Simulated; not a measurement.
Relaxation of mer-Cr(CNMe)3(CO)3 (C9H9CrN3O3) with RKS r2SCAN-D4/def2-SVP.

```sh
$ dft run in.yaml --threads 2 --pin off --events-out ev --progress --plain --max-ram 22528MiB --backend cuda --devices 0, --max-vram 18GiB
```

```yaml
crystal:
  periodic: [false, false, false]
  atoms:
    - {symbol: C, position_ang: [-0.635470, 0.002480, 1.926680]}
    - {symbol: C, position_ang: [-0.991420, -0.000610, 4.471150]}
    - {symbol: C, position_ang: [-0.614320, 0.000440, -1.925880]}
    - {symbol: C, position_ang: [-0.940410, -0.008130, -4.474360]}
    - {symbol: C, position_ang: [1.367090, -0.008960, 0.008480]}
    - {symbol: C, position_ang: [3.934550, -0.003400, 0.007120]}
    - {symbol: C, position_ang: [-2.421960, 0.018270, -0.007390]}
    - {symbol: C, position_ang: [-0.701360, 1.863950, -0.001900]}
    - {symbol: C, position_ang: [-0.727330, -1.855330, -0.000560]}
    - {symbol: Cr, position_ang: [-0.575700, 0.003200, 0.000500]}
    - {symbol: N, position_ang: [-0.772010, 0.000560, 3.091930]}
    - {symbol: N, position_ang: [-0.737200, -0.003340, -3.092640]}
    - {symbol: N, position_ang: [2.538670, -0.007200, 0.007610]}
    - {symbol: O, position_ang: [-3.579540, 0.025560, -0.013800]}
    - {symbol: O, position_ang: [-0.945320, 2.993530, -0.005810]}
    - {symbol: O, position_ang: [-0.979830, -2.983200, -0.000710]}
    - {symbol: H, position_ang: [-2.064150, 0.032830, 4.675460]}
    - {symbol: H, position_ang: [-0.513090, 0.872450, 4.921440]}
    - {symbol: H, position_ang: [-0.570590, -0.907960, 4.910950]}
    - {symbol: H, position_ang: [-2.005650, 0.099280, -4.692240]}
    - {symbol: H, position_ang: [-0.580960, -0.949590, -4.896680]}
    - {symbol: H, position_ang: [-0.395500, 0.821830, -4.930540]}
    - {symbol: H, position_ang: [4.306000, -0.573830, 0.861580]}
    - {symbol: H, position_ang: [4.300130, 1.023800, 0.074770]}
    - {symbol: H, position_ang: [4.305370, -0.456640, -0.915150]}
basis:
  gaussian: {orbitals: def2-SVP}
hamiltonian: {xc: r2scan, dispersion: d4}
scf: {lower_state_search: "off"}
output: {orbitals: {seedname: orbitals}}
relax: {f_tol: 0.03, max_steps: 70}
```

Run time 29 s (2 threads of AMD EPYC 7R13 on a shared host and a share (18 GiB) of an NVIDIA H100 80GB HBM3), peak host memory 1 GiB.

Positions (Å) and forces (eV/Å) at steps 1, 2, 3, 4, 7, 8 of 8:

```xyz
25
step=1 energy=-48482.4845 eV
C    -0.635    0.002    1.927    0.106   -0.002   -1.110
C    -0.991   -0.001    4.471    0.071    0.001   -0.244
C    -0.614    0.000   -1.926    0.085    0.001    1.114
C    -0.940   -0.008   -4.474    0.066   -0.001    0.245
C     1.367   -0.009    0.008   -1.079    0.020   -0.013
C     3.935   -0.003    0.007   -0.209   -0.002    0.002
C    -2.422    0.018   -0.007    0.125   -0.012   -0.016
C    -0.701    1.864   -0.002   -0.138   -0.042   -0.003
C    -0.727   -1.855   -0.001   -0.126    0.022    0.008
Cr   -0.576    0.003    0.001   -0.035   -0.005    0.013
N    -0.772    0.001    3.092    0.010    0.000    0.687
N    -0.737   -0.003   -3.093    0.019    0.001   -0.692
N     2.539   -0.007    0.008    0.678   -0.009    0.006
O    -3.580    0.026   -0.014   -0.307    0.007    0.004
O    -0.945    2.994   -0.006    0.142    0.339    0.002
O    -0.980   -2.983   -0.001    0.131   -0.317   -0.003
H    -2.064    0.033    4.675   -0.305    0.009    0.181
H    -0.513    0.872    4.921    0.098    0.220    0.261
H    -0.571   -0.908    4.911    0.083   -0.229    0.257
H    -2.006    0.099   -4.692   -0.299    0.028   -0.185
H    -0.581   -0.950   -4.897    0.069   -0.236   -0.252
H    -0.396    0.822   -4.931    0.116    0.208   -0.262
H     4.306   -0.574    0.862    0.235   -0.147    0.219
H     4.300    1.024    0.075    0.231    0.264    0.017
H     4.305   -0.457   -0.915    0.234   -0.116   -0.237
25
step=2 energy=-48482.5607 eV
C    -0.655    0.002    1.927   -0.116    0.000   -0.021
C    -0.965    0.000    4.495    0.003    0.000   -0.130
C    -0.635    0.000   -1.927   -0.116   -0.003    0.019
C    -0.915   -0.008   -4.498    0.001    0.000    0.130
C     1.328   -0.007    0.007    0.005    0.011   -0.007
C     3.913   -0.004    0.009   -0.099    0.002   -0.001
C    -2.469    0.017   -0.009   -0.176   -0.006   -0.003
C    -0.711    1.874   -0.002   -0.225    0.284   -0.002
C    -0.737   -1.866    0.000   -0.209   -0.279    0.002
Cr   -0.619    0.003    0.000    0.218    0.002    0.003
N    -0.769    0.001    3.105    0.105    0.001   -0.054
N    -0.735   -0.003   -3.106    0.103    0.002    0.054
N     2.510   -0.006    0.008   -0.088   -0.008    0.005
O    -3.629    0.025   -0.016    0.031    0.004    0.001
O    -0.905    3.017   -0.006    0.207   -0.165    0.003
O    -0.941   -3.007    0.000    0.196    0.157    0.000
H    -2.039    0.033    4.729   -0.077    0.002    0.049
H    -0.482    0.875    4.952    0.037    0.067    0.070
H    -0.539   -0.909    4.943    0.033   -0.069    0.069
H    -1.982    0.099   -4.746   -0.075    0.008   -0.050
H    -0.551   -0.951   -4.930    0.028   -0.071   -0.068
H    -0.365    0.824   -4.961    0.042    0.063   -0.070
H     4.298   -0.576    0.865    0.057   -0.044    0.066
H     4.294    1.025    0.076    0.057    0.078    0.005
H     4.299   -0.458   -0.915    0.057   -0.035   -0.070
25
step=3 energy=-48482.5868 eV
C    -0.689    0.003    1.925   -0.108    0.000    0.216
C    -0.927    0.000    4.506   -0.042    0.000   -0.021
C    -0.670    0.000   -1.927   -0.104   -0.001   -0.217
C    -0.880   -0.007   -4.510   -0.041    0.002    0.019
C     1.281   -0.005    0.006    0.126    0.004   -0.002
C     3.871   -0.005    0.011    0.003    0.003   -0.002
C    -2.523    0.016   -0.011   -0.180   -0.003    0.001
C    -0.719    1.883   -0.002   -0.150    0.370   -0.004
C    -0.742   -1.875    0.000   -0.142   -0.354   -0.002
Cr   -0.667    0.003   -0.001    0.189    0.002    0.002
N    -0.768    0.001    3.108    0.079    0.001   -0.102
N    -0.736   -0.003   -3.111    0.077    0.001    0.102
N     2.465   -0.006    0.008   -0.081   -0.004    0.003
O    -3.683    0.023   -0.017    0.102    0.001    0.000
O    -0.839    3.038   -0.005    0.148   -0.405    0.003
O    -0.874   -3.029    0.000    0.145    0.387    0.001
H    -1.998    0.033    4.775    0.067   -0.002   -0.030
H    -0.433    0.877    4.959   -0.010   -0.030   -0.041
H    -0.490   -0.910    4.951   -0.008    0.032   -0.040
H    -1.943    0.099   -4.792    0.066   -0.005    0.031
H    -0.504   -0.951   -4.941   -0.006    0.033    0.039
H    -0.320    0.827   -4.966   -0.013   -0.029    0.041
H     4.262   -0.578    0.869   -0.039    0.020   -0.031
H     4.261    1.025    0.079   -0.039   -0.038   -0.002
H     4.265   -0.461   -0.914   -0.039    0.016    0.034
25
step=4 energy=-48482.6073 eV
C    -0.720    0.003    1.924   -0.034    0.000   -0.018
C    -0.910    0.001    4.503    0.004    0.001    0.002
C    -0.701    0.000   -1.927   -0.037    0.000    0.016
C    -0.863   -0.006   -4.508    0.004    0.001   -0.001
C     1.236   -0.004    0.006    0.013    0.000    0.001
C     3.822   -0.005    0.011    0.021    0.000    0.000
C    -2.568    0.014   -0.011    0.036    0.001   -0.001
C    -0.697    1.883   -0.002   -0.002    0.003    0.001
C    -0.717   -1.876    0.000   -0.002   -0.013    0.002
Cr   -0.703    0.003   -0.002   -0.009    0.005    0.003
N    -0.764    0.002    3.107    0.013    0.001    0.015
N    -0.732   -0.003   -3.110    0.013    0.001   -0.018
N     2.419   -0.005    0.009   -0.047   -0.001    0.000
O    -3.726    0.021   -0.017   -0.029   -0.001    0.000
O    -0.711    3.040   -0.002    0.015   -0.020   -0.001
O    -0.745   -3.033    0.002    0.017    0.025   -0.001
H    -1.975    0.034    4.784    0.002    0.000   -0.008
H    -0.410    0.877    4.949    0.002   -0.005   -0.003
H    -0.466   -0.908    4.941    0.003    0.005   -0.003
H    -1.921    0.099   -4.801    0.001    0.000    0.008
H    -0.481   -0.949   -4.933    0.003    0.004    0.002
H    -0.297    0.828   -4.955    0.002   -0.005    0.002
H     4.209   -0.579    0.869    0.003    0.004   -0.004
H     4.210    1.024    0.080    0.004   -0.007    0.000
H     4.212   -0.462   -0.914    0.003    0.003    0.004
25
step=7 energy=-48482.6087 eV
C    -0.740    0.004    1.922    0.017    0.003    0.004
C    -0.888    0.004    4.503    0.001    0.000    0.002
C    -0.722    0.001   -1.927    0.017    0.002   -0.005
C    -0.844   -0.004   -4.510    0.001    0.000   -0.002
C     1.211   -0.004    0.006    0.003    0.002    0.001
C     3.797   -0.009    0.014    0.003   -0.001    0.000
C    -2.592    0.011   -0.011    0.004    0.001    0.000
C    -0.702    1.882   -0.004    0.015    0.000    0.001
C    -0.716   -1.875   -0.001    0.013   -0.002    0.000
Cr   -0.726    0.003   -0.002   -0.030   -0.005    0.000
N    -0.760    0.005    3.106   -0.012   -0.001   -0.004
N    -0.731    0.000   -3.111   -0.012   -0.001    0.003
N     2.394   -0.008    0.011   -0.001    0.001    0.000
O    -3.751    0.015   -0.017   -0.006    0.000    0.000
O    -0.684    3.039   -0.004   -0.007   -0.001    0.000
O    -0.707   -3.032    0.001   -0.006    0.002    0.000
H    -1.950    0.036    4.797    0.004    0.000    0.000
H    -0.383    0.880    4.943    0.000   -0.001   -0.002
H    -0.438   -0.905    4.936    0.000    0.001   -0.001
H    -1.899    0.100   -4.815    0.003    0.000    0.000
H    -0.455   -0.946   -4.930    0.000    0.001    0.001
H    -0.274    0.831   -4.950    0.000    0.000    0.002
H     4.184   -0.583    0.872   -0.001    0.001   -0.002
H     4.186    1.021    0.083   -0.001   -0.001    0.000
H     4.189   -0.464   -0.910   -0.001    0.001    0.002
25
step=8 energy=-48482.6089 eV
C    -0.741    0.004    1.922    0.000    0.000   -0.001
C    -0.885    0.004    4.504    0.001    0.000    0.000
C    -0.723    0.001   -1.927    0.000    0.000    0.001
C    -0.842   -0.004   -4.510    0.001    0.000    0.000
C     1.210   -0.004    0.006   -0.003    0.000    0.000
C     3.796   -0.009    0.014   -0.001    0.000    0.000
C    -2.593    0.010   -0.011   -0.002    0.000    0.000
C    -0.703    1.881   -0.004    0.000   -0.001    0.000
C    -0.717   -1.876   -0.001    0.000    0.001    0.000
Cr   -0.728    0.003   -0.003   -0.003    0.000    0.000
N    -0.766    0.004    3.105   -0.001    0.000    0.002
N    -0.737   -0.001   -3.111   -0.001    0.000   -0.002
N     2.393   -0.006    0.010    0.004    0.000    0.000
O    -3.752    0.015   -0.017    0.004    0.000    0.000
O    -0.688    3.038   -0.004    0.000    0.001    0.000
O    -0.711   -3.033    0.000    0.000    0.000    0.000
H    -1.945    0.036    4.804    0.001    0.000    0.001
H    -0.377    0.880    4.939    0.000    0.001    0.000
H    -0.433   -0.905    4.934    0.000    0.000    0.000
H    -1.894    0.100   -4.822    0.001    0.000   -0.001
H    -0.449   -0.945   -4.929    0.000    0.000    0.000
H    -0.270    0.832   -4.947    0.000    0.001    0.000
H     4.182   -0.583    0.872    0.000    0.000    0.000
H     4.186    1.020    0.084    0.001    0.000    0.000
H     4.188   -0.465   -0.910    0.000    0.000    0.000
```

The restricted singlet is unstable towards broken spin symmetry in Hartree–Fock (as tested in another run); at r2SCAN-D4/def2-SVP this wasn't settled. Another isomer (singlet) lies 1.16 eV lower at PBE0-D4/def2-TZVP; other spin states weren't run for this one.
